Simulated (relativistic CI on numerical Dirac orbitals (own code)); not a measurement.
**Level scheme of Rf⁹⁶⁺**

Computed by Dirac-Coulomb-Breit CI, separate exchange-only KLI orbitals for each configuration, a model potential for QED, unscaled Slater integrals (own radial code, finite nucleus).

Configurations in the expansion (outside the closed core 1s2): 2s²2p⁴, 2s2p⁵, 2p⁶, 2s²2p³3s, 2s²2p³3p, 2s²2p³3d, 2p⁵3s, 2p⁵3p, 2s2p⁴3s, 2p⁵3d, 2s2p⁴3p, 2s²2p³4s, 2s2p⁴3d, 2s²2p³4p, 2s²2p³4d, 2s²2p³4f. Levels of other configurations are missing.

The lowest level is 2s²2p⁴ ³P2, with 67 % of that term; Hund's rules for 2s²2p⁴ give ³P with J = 2, in agreement.

| No. | Configuration | Term | J | E (10³ cm⁻¹) | % | Landé g | jj configuration (%) |
| --- | --- | --- | --- | --- | --- | --- | --- |
| 1 | 2s²2p⁴ | ³P | 2 | 0 | 67 | 1.262 | 2p3/2^2 (100) |
| 2 | 2s²2p⁴ | ¹S | 0 | 845 | 66 |  | 2p3/2^2 (100) |
| 3 | 2s²2p⁴ | ³P | 1 | 59626 | 100 | 1.437 | 2p1/2 2p3/2^3 (100) |
| 4 | 2s²2p⁴ | ¹D | 2 | 59733 | 67 | 1.081 | 2p1/2 2p3/2^3 (100) |
| 5 | 2s2p⁵ | ³P° | 2 | 65359 | 100 | 1.417 | 2s 2p3/2^3 (100) |
| 6 | 2s2p⁵ | ¹P° | 1 | 66525 | 65 | 1.109 | 2s 2p3/2^3 (100) |
| 7 | 2s²2p⁴ | ³P | 0 | 120083 | 66 |  | 2p3/2^4 (100) |
| 8 | 2s2p⁵ | ³P° | 0 | 125295 | 100 |  | 2s 2p1/2 2p3/2^4 (100) |
| 9 | 2s2p⁵ | ³P° | 1 | 125645 | 65 | 1.215 | 2s 2p1/2 2p3/2^4 (100) |
| 10 | 2p⁶ | ¹S | 0 | 132407 | 100 |  | closed (100) |
| 11 | 2s²2p³3s | ³P° | 2 | 133904 | 50 | 1.437 | 2p3/2 3s (100) |
| 12 | 2s²2p³3s | ¹P° | 1 | 134026 | 33 | 1.089 | 2p3/2 3s (100) |
| 13 | 2s²2p³3p | ³D | 2 | 135633 | 26 | 1.104 | 2p3/2 3p1/2 (100) |
| 14 | 2s²2p³3p | ³P | 1 | 135645 | 33 | 1.421 | 2p3/2 3p1/2 (100) |
| 15 | 2s²2p³3p | ³D | 3 | 152877 | 51 | 1.283 | 2p3/2 3p3/2 (100) |
| 16 | 2s²2p³3p | ³P | 1 | 152895 | 34 | 1.286 | 2p3/2 3p3/2 (100) |
| 17 | 2s²2p³3p | ³P | 2 | 153280 | 46 | 1.281 | 2p3/2 3p3/2 (100) |
| 18 | 2s²2p³3p | ³P | 0 | 153645 | 68 |  | 2p3/2 3p3/2 (100) |
| 19 | 2s²2p³3d | ³D° | 2 | 154337 | 33 | 1.009 | 2p3/2 3d3/2 (100) |
| 20 | 2s²2p³3d | ³F° | 3 | 154416 | 27 | 1.021 | 2p3/2 3d3/2 (100) |
| 21 | 2s²2p³3d | ³D° | 1 | 154485 | 37 | 1.023 | 2p3/2 3d3/2 (100) |
| 22 | 2s²2p³3d | ³P° | 0 | 154593 | 66 |  | 2p3/2 3d3/2 (100) |
| 23 | 2s²2p³3d | ³F° | 4 | 157936 | 52 | 1.206 | 2p3/2 3d5/2 (100) |
| 24 | 2s²2p³3d | ³D° | 2 | 158087 | 34 | 1.186 | 2p3/2 3d5/2 (100) |
| 25 | 2s²2p³3d | ³D° | 3 | 158253 | 49 | 1.192 | 2p3/2 3d5/2 (100) |
| 26 | 2s²2p³3d | ¹P° | 1 | 158448 | 31 | 1.095 | 2p3/2 3d5/2 (100) |
| 27 | 2s²2p³3s | ⁵S° | 2 | 193456 | 54 | 1.545 | 2p1/2 2p3/2^2 3s (100) |
| 28 | 2s²2p³3s | ³D° | 3 | 193594 | 100 | 1.258 | 2p1/2 2p3/2^2 3s (100) |
| 29 | 2s²2p³3s | ³S° | 1 | 193614 | 56 | 1.262 | 2p1/2 2p3/2^2 3s (100) |
| 30 | 2s²2p³3s | ¹D° | 2 | 193734 | 68 | 0.973 | 2p1/2 2p3/2^2 3s (100) |
| 31 | 2s²2p³3s | ³P° | 0 | 194435 | 100 |  | 2p1/2 2p3/2^2 3s (100) |
| 32 | 2s²2p³3s | ³P° | 1 | 194454 | 67 | 1.253 | 2p1/2 2p3/2^2 3s (100) |
| 33 | 2s²2p³3p | ⁵P | 1 | 195103 | 46 | 1.598 | 2p1/2 2p3/2^2 3p1/2 (100) |
| 34 | 2s²2p³3p | ³F | 2 | 195143 | 33 | 1.151 | 2p1/2 2p3/2^2 3p1/2 (100) |
| 35 | 2s²2p³3p | ³F | 3 | 195218 | 44 | 1.036 | 2p1/2 2p3/2^2 3p1/2 (100) |
| 36 | 2s²2p³3p | ³P | 2 | 195987 | 48 | 1.258 | 2p1/2 2p3/2^2 3p1/2 (99) |
| 37 | 2s²2p³3p | ³D | 1 | 196023 | 74 | 0.586 | 2p1/2 2p3/2^2 3p1/2 (100) |
| 38 | 2s²2p³3p | ³P | 0 | 196832 | 66 |  | 2p1/2 2p3/2^2 3p1/2 (99) |
| 39 | 2s2p⁴3s | ⁵P | 3 | 198434 | 68 | 1.483 | 2s 2p3/2^2 3s (100) |
| 40 | 2s2p⁴3s | ³P | 2 | 198882 | 57 | 1.316 | 2s 2p3/2^2 3s (99) |
| 41 | 2s²2p³4s | ³P° | 2 | 199104 | 50 | 1.442 | 2p3/2 4s (100) |
| 42 | 2s²2p³4s | ¹P° | 1 | 199144 | 33 | 1.085 | 2p3/2 4s (100) |
| 43 | 2s²2p³4p | ³P | 1 | 199768 | 28 | 1.420 | 2p3/2 4p1/2 (84) |
| 44 | 2s²2p³4p | ³D | 2 | 199803 | 25 | 1.111 | 2p3/2 4p1/2 (98) |
| 45 | 2s2p⁴3s | ³S | 1 | 199958 | 60 | 1.852 | 2s 2p3/2^2 3s (94) |

Energies count from the lowest computed level; ° marks odd parity. Filled j subshells are mostly left out of the jj labels.

The mean weight of the leading LS term, summed over parents, in these 45 levels is 56 %, and that of the leading jj configuration (from the same eigenvectors) 99 %, so jj coupling describes them better and the LS labels are nominal.

At this charge energies of transitions that change n are usually good to better than 1 %, and those within a shell (Δn = 0) to a few per cent.

LS names give the leading component of a level, which can be under half, so a name can repeat, a term be missing and a line seem to break the LS rules.

The run behind this took 0.83 s (wall time) on one thread (processor not recorded).
